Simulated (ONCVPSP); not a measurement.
# PBEsol ONCV dataset for Co, scalar-relativistic all-electron reference.

ONCVPSP 4.0.1 input, shortened (lines: element, Z, core and valence counts, functional; n l f; lmax; l rc ep ncon nbas qcut; lloc lpopt rc5 dvloc0; l nproj debl; icmod fcfact rcfact), PBEsol, scalar-relativistic:

```
  Co 27.00    3    3  -116133      upf
    1    0    2.00
    2    0    2.00
    2    1    6.00
    3    0    2.00
    3    1    6.00
    3    2    6.00
    3
    0    1.00    0.00    4    9    9.30
    1    1.15    0.00    4    8   13.30
    2    0.85    0.00    4    6    9.80
    3    1.20    0.22    4    8    9.30
    4    4    0.60    0.00
    0    2    2.30
    1    2    1.20
    2    2    2.90
    3    1    1.20
    3    1.50    1.60
```

Question: Does this generation succeed?

Answer: No. ONCVPSP 4.0.1 stopped with "test_data: must have ncon+3 <= nbas <= ncon+5, l= 2": the input breaks a rule of the program on the basis size: nbas must lie between ncon + 3 and ncon + 5.

The ONCVPSP run behind this lasted 0.01 s of wall time on one thread (processor not recorded).
